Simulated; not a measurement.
Reactions of C2H8BFSi (`CC([SiH3])BF`).

Gas-phase electronic energies from the program, PBE0-D4/def2-TZVP geometries. CCSD(T)/CBS is the MP2 limit (def2-TZVPP, def2-QZVPP) plus CCSD(T) − MP2 in def2-TZVPP, frozen cores. This one scheme is used for every species. Functionals use def2-TZVPP. B3LYP here is the variant with VWN-RPA as its local correlation; programs differ in this. Elements past krypton have def2 core potentials. For Ge, Sn outer-core shells are correlated without core-valence functions, which leaves a few kJ/mol of doubt a bond. Scalar relativity is left out up to krypton. Each species was taken in one conformer, which may not be the lowest.

```json
{"reaction": "`CC([SiH3])BF` + H–F → `FBF` + `CC[SiH3]`", "CCSD(T)/CBS(def2) (kJ/mol)": "-139"}
{"reaction": "`CC([SiH3])BF` + `C=C(F)S` → `C=C([SiH3])S` + `CC(F)BF`", "CCSD(T)/CBS(def2) (kJ/mol)": "10"}
{"reaction": "`CC([SiH3])BF` + H–F → `CC(F)[SiH3]` + `BF`", "CCSD(T)/CBS(def2) (kJ/mol)": "118"}
{"reaction": "`CC([SiH3])BF` + `N=C=O` → `O=C=NBF` + `CC[SiH3]`", "CCSD(T)/CBS(def2) (kJ/mol)": "-96"}
{"reaction": "`CC([SiH3])BF` + `[OH][GeH3]` → `FB[O][GeH3]` + `CC[SiH3]`", "CCSD(T)/CBS(def2) (kJ/mol)": "-138"}
{"reaction": "`CC([SiH3])BF` + `N#[C][SnH3]` → `N#CBF` + `C[CH]([SiH3])[SnH3]`", "CCSD(T)/CBS(def2) (kJ/mol)": "?"}
{"reaction": "`CC([SiH3])BF` + `CNC` → `CN(C)BF` + `CC[SiH3]`", "CCSD(T)/CBS(def2) (kJ/mol)": "?"}
{"reaction": "`CC([SiH3])BF` + `O[SiH](Cl)[SiH](Cl)Cl` → `CC([SiH3])BCl` + `O[Si@H](Cl)[Si@H](F)Cl`", "CCSD(T)/CBS(def2) (kJ/mol)": "9"}
{"reaction": "`CC([SiH3])BF` + H₂O → `OBF` + `CC[SiH3]`", "CCSD(T)/CBS(def2) (kJ/mol)": "?"}
{"reaction": "`CC([SiH3])BF` + CH₃NH₂ → `NCBF` + `CC[SiH3]`", "CCSD(T)/CBS(def2) (kJ/mol)": "13"}
```

Fill in the missing values. (An estimate is asked.)

The calculation gave: `CC([SiH3])BF` + `N#[C][SnH3]` → `N#CBF` + `C[CH]([SiH3])[SnH3]`: +20.1 kJ/mol; `CC([SiH3])BF` + `CNC` → `CN(C)BF` + `CC[SiH3]`: -130.3 kJ/mol; `CC([SiH3])BF` + H₂O → `OBF` + `CC[SiH3]`: -129.4 kJ/mol.

Largest T1 diagnostic: 0.018, for `N=C=O`.

Wall-clock times of runs on species here (2 to 14 atoms): PBE0-D4/def2-TZVPP single point (25 runs), 0.15 to 5.5 s each on 2 to 4 threads, plus one NVIDIA H100 GPU for 2 of the runs; MP2/def2-QZVPP single point (16 runs), 3.7 to 37 s each on 2 to 4 threads, plus one NVIDIA H100 GPU for 2 of the runs; PBE0-D4/def2-TZVP relaxation (25 runs), 0.76 to 61 s each on 2 to 4 threads, plus one NVIDIA H100 GPU for 2 of the runs; PBE0-D4/def2-TZVP vibrational analysis (20 runs), 0.8 s to 3.2 min each on 2 to 4 threads. They ran on various AMD EPYC, Arm Neoverse and Intel Xeon processors (where recorded). Some hosts and some GPUs were shared, and the program was a development build.
